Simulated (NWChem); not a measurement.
```csv
,SMILES,formula,geometry optimised at
A,[AuH]<-[OH2],AuH3O,PBE-D3(BJ)/def2-SVP
B,[OH][Sn]([OH])([OH])[OH],SnH4O4,PBE0/def2-SVP
C,[OH][In]([I])[I],InHOI2,PBE0/def2-SVP
D,C[S][Be][OH],CH4BeOS,B3LYP/6-31G* (spherical d)
```

Rank by dipole moment, lowest first, as NWChem gives it at LRC-wPBEh/def2-SVP; def2 core potentials past Kr. Flexible species stand in one conformer each, which need not be the lowest.

B (0.00 D), C (1.19 D), D (2.16 D), A (5.09 D)
